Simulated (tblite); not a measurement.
C4H11NSi.
SMILES with atom numbers: `[NH2:1][SiH2:2][CH:3]1[CH2:4][CH2:5][CH2:6]1` (hydrogens: H7, H8 on N1; H9, H10 on Si2; H11 on C3; H12, H13 on C4; H14, H15 on C5; H16, H17 on C6)

Computed with GFN2-xTB (tblite), gas phase: nudged elastic band of 9 images (0 to 8), spring 0.2 eV/Å², climbing image at the end, force threshold 0.05 eV/Å. No saddle search or frequency run followed, so the top image need not be a first-order saddle, and its height can exceed the method's true barrier by a kcal/mol or more.

The band describes a rotation about Si2–C3 (SiH2 silicon, sp3 carbon bound to silicon), followed by the dihedral N1–Si2–C3–C4, from the optimised start (-62°) to a second optimised geometry at 59°.

**Question.** How does the energy change from image to image?

**Answer.** 
```json
{"image": "0", "dihedral (°)": "-62", "E (kcal/mol)": "0.00", "Si2–C3 (Å)": "1.895", "N1···C4 (Å)": "3.40", "largest true force (eV/Å)": "0.01"}
{"image": "1", "dihedral (°)": "-46", "E (kcal/mol)": "0.27", "Si2–C3 (Å)": "1.897", "N1···C4 (Å)": "3.25", "largest true force (eV/Å)": "0.03"}
{"image": "2", "dihedral (°)": "-31", "E (kcal/mol)": "0.81", "Si2–C3 (Å)": "1.900", "N1···C4 (Å)": "3.16", "largest true force (eV/Å)": "0.03"}
{"image": "3", "dihedral (°)": "-15", "E (kcal/mol)": "1.42", "Si2–C3 (Å)": "1.903", "N1···C4 (Å)": "3.14", "largest true force (eV/Å)": "0.03"}
{"image": "4", "dihedral (°)": "1", "E (kcal/mol)": "1.75", "Si2–C3 (Å)": "1.904", "N1···C4 (Å)": "3.16", "largest true force (eV/Å)": "0.03"}
{"image": "5", "dihedral (°)": "16", "E (kcal/mol)": "1.57", "Si2–C3 (Å)": "1.902", "N1···C4 (Å)": "3.18", "largest true force (eV/Å)": "0.03"}
{"image": "6", "dihedral (°)": "31", "E (kcal/mol)": "1.03", "Si2–C3 (Å)": "1.899", "N1···C4 (Å)": "3.21", "largest true force (eV/Å)": "0.03"}
{"image": "7", "dihedral (°)": "46", "E (kcal/mol)": "0.62", "Si2–C3 (Å)": "1.897", "N1···C4 (Å)": "3.28", "largest true force (eV/Å)": "0.03"}
{"image": "8", "dihedral (°)": "59", "E (kcal/mol)": "0.40", "Si2–C3 (Å)": "1.897", "N1···C4 (Å)": "3.42", "largest true force (eV/Å)": "0.01"}
```

Barriers of this band. The top is image 4 at 1°: 1.75 kcal/mol forward and 1.35 kcal/mol back; the end lies 0.40 kcal/mol above the start. The central bond is 0.009 Å longer at the top than at the start.

**Question.** What rate follows at 350 K for crossing this barrier forward?

**Answer.** Taking the electronic barrier for the free energy of activation (no zero-point or entropy terms, transmission 1), rate = (kT/h)·exp(−ΔE/kT) ≈ 6 × 10^11 s⁻¹, whose inverse is 2 × 10^-12 s. An error of 1 kcal/mol in the barrier changes this by a factor of 4, and the method and the loose band can each miss by that much or more. The barrier is only 2.5 kT, where transition-state theory is rough.

**Question.** How would the two end points share their population at 350 K, from these energies alone?

**Answer.** exp(−ΔE/kT) with ΔE = 0.017 eV gives 0.57 for the higher one (end) against 1 for the lower, without vibrational, rotational or degeneracy terms. GFN2-xTB can put conformers this close in the wrong order.

**Question.** How long is the path, and how are the images spaced?

**Answer.** Cartesian distances between aligned neighbours (all atoms, Å): 0.79, 0.79, 0.79, 0.81, 0.79, 0.79, 0.78, 0.75; the sum is 6.30 Å, and the top lies 51 % of the way along.

What follows is the cost of the whole band run. Time: 2.3 s; peak memory 0.18 GiB. Hardware: one thread of an INTEL XEON PLATINUM 8581C at 2.30 GHz, no GPU, shared host with 96 logical CPUs at a one-minute load of 13.

Hardware used: one thread of Intel Xeon Platinum 8581C. The machine was shared with other jobs.
